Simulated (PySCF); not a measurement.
A small calculation by hand: refractive index and permittivity of the vapour

Ni(Cp)2 (C₁₀H₁₀Ni), SMILES [Ni+2].c1cc[cH-]c1.c1cc[cH-]c1 (of its parts, which are bonded in the computed structure), neutral, multiplicity 3.

Geometry optimised at B3LYP-D3(BJ)/def2-SVP. The multiplicity is an assumed one; no other spin state was optimised. The isomer is the one that the SMILES or the coordinates give; other isomers of the formula were not compared.

PBE/def2-SVP (PySCF) gives a mean static polarisability of 121.6 bohr³ and a dipole moment of 0.00 D. Take an ideal gas at 298.15 K and 0.1 bar, whether or not the substance is that volatile.

Question: Work out n − 1 in the optical limit and the static ε − 1.

Answer: 
Polarisability volume α' = 121.6 × 0.148185 = 18.02 Å³. Number density N = p/kT = 2.43e-6 Å⁻³.
Dilute limit of Lorentz–Lorenz: n − 1 = 2π N α' = 0.00028.
Orientation term of Debye: μ²/(3kT) = 8.098 Å³ × μ²(D²) = 0.00 Å³.
ε − 1 = 4π N (α' + μ²/3kT) = 0.00055. With no permanent dipole, ε equals n² in this model. Vibrational polarisation and dispersion are left out.
